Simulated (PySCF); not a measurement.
Match the calculated data to a structure.

All candidates are C6H9FSSi.

* NMR, other nuclei: isotropic shieldings of nuclei other than C and H, by class: 363 (1 F), 361 (1 Si), 514 (1 S) ppm [GIAO PBE0/pcSseg-1]
* 1H NMR: chemical shifts (computed TMS as zero) by class: 4.77 (1 H), 4.41 (1 H), 3.28 (1 H), 3.06 (1 H), 2.36 (1 H), 2.13 (3 H), 1.75 (1 H) ppm [GIAO PBE0/pcSseg-1]
* 13C NMR: chemical shifts (computed TMS as zero) by class: 97.9 (1 C), 93.7 (1 C), 86.5 (1 C), 51.9 (1 C), 15.9 (1 C), 5.1 (1 C) ppm [GIAO PBE0/pcSseg-1]
* Rotational structure: rotational constants A, B, C: 1.574, 0.803, 0.712 GHz [GFN2-xTB]
* Dipole: 1.55 D [PBE0/pcSseg-1]

Gas-phase values; electronic properties from PySCF, density fitting. Levels stand in brackets. One conformer (not necessarily the lowest) at the GFN2-xTB geometry, without solvent, vibrations or thermal averaging. GFN2-xTB frequencies show an imaginary mode (22i cm⁻¹), so this geometry is no minimum at that level. NMR values are class means; diastereotopic atoms form classes of their own.

Question: Which candidate is it?
A. `Fc1csc(CC[SiH3])c1`
B. `CC#C[C@]1(F)CSC[SiH2]1`
C. `C#C[C@](C)([SiH3])C(=S)CF`
D. `CC#C/C(C)=C(/F)[SiH2]S`

Answer: B. It is `CC#C[C@]1(F)CSC[SiH2]1`. Numbering: `[CH3:1][C:2]#[C:3][C@:4]1([F:5])[CH2:6][S:7][CH2:8][SiH2:9]1`. Its formula, C6H9FSSi, gives 3 degrees of unsaturation: 1 ring and 2 π bonds in the structure found. 6 carbons fall into 6 classes; from least to most shielded: alkyne carbon [C2] (97.9 ppm), sp3 C–F carbon [C4] (93.7 ppm), alkyne carbon [C3] (86.5 ppm), ring sp3 carbon bound to sulfur [C6] (51.9 ppm), ring sp3 carbon bound to sulfur [C8] (15.9 ppm), propargylic carbon [C1] (5.1 ppm). Hydrogen classes from least to most shielded: 1 H on an SiH2 silicon, Si9 (4.77 ppm), 1 H on an SiH2 silicon, Si9 (4.41 ppm), 1 H on an sp3 carbon bound to sulfur, C6 (3.28 ppm), 1 H on an sp3 carbon bound to sulfur, C6 (3.06 ppm), 1 H on an sp3 carbon bound to sulfur, C8 (2.36 ppm), 3 H on a propargylic carbon, C1 (2.13 ppm), 1 H on an sp3 carbon bound to sulfur, C8 (1.75 ppm). The other shieldings belong to: 363 ppm, alkyl fluorine [F5]; 361 ppm, SiH2 silicon [Si9]; 514 ppm, sulfide sulfur [S7]. The optimised geometry has point group C1 and is an asymmetric top.

The others, at the same levels:
- `Fc1csc(CC[SiH3])c1` fails: its computed 13C shifts are 168.0 (1 C), 154.6 (1 C), 119.8 (1 C), 108.6 (1 C), 31.9 (1 C), 15.0 (1 C) ppm, 1H shifts are 6.81 (1 H), 6.38 (1 H), 3.54 (3 H), 2.93 (2 H), 1.04 (2 H) ppm and rotational constant A is 2.001 GHz (against 1.574 GHz).
- `CC#C/C(C)=C(/F)[SiH2]S` fails: its computed 13C shifts are 175.9 (1 C), 129.2 (1 C), 110.4 (1 C), 82.9 (1 C), 18.3 (1 C), 6.2 (1 C) ppm, 1H shifts are 5.08 (2 H), 2.28 (3 H), 2.02 (3 H), 0.22 (1 H) ppm and rotational constant A is 1.097 GHz (against 1.574 GHz).
- `C#C[C@](C)([SiH3])C(=S)CF` fails: its computed 13C shifts are 272.6 (1 C), 96.8 (1 C), 88.9 (1 C), 84.0 (1 C), 50.3 (1 C), 30.5 (1 C) ppm, 1H shifts are 5.98 (1 H), 5.76 (1 H), 4.24 (3 H), 2.34 (1 H), 1.96 (3 H) ppm and rotational constant A is 1.307 GHz (against 1.574 GHz).

Each candidate is one conformer, not necessarily the lowest. Dipoles, sizes and rotational constants follow the conformer. The torsions of the flexible species, by atom-mapped SMILES:
- `[F:1][c:2]1[cH:3][s:4][c:5]([CH2:6][CH2:7][SiH3:8])[cH:9]1`: S4–C5–C6–C7 105°, C5–C6–C7–Si8 -59°
- `[CH3:1][C:2]#[C:3]/[C:4]([CH3:5])=[C:6](/[F:7])[SiH2:8][SH:9]`: C4–C6–Si8–S9 -54°, H–S9–Si8–C6 -50°
- `[CH:1]#[C:2][C@:3]([CH3:4])([SiH3:5])[C:6](=[S:7])[CH2:8][F:9]`: C2–C3–C6–S7 -151°, C3–C6–C8–F9 36°

The conformers of `CC#C[C@]1(F)CSC[SiH2]1` aren't listed.

Cost: 4 timed runs behind this (PBE0/pcSseg-1 NMR shielding; inputs of 18 atoms) took 47 to 90 s of wall time each, on one thread of Arm Neoverse N1 or Arm Neoverse V1. The hosts were shared with other jobs, which can slow a run.
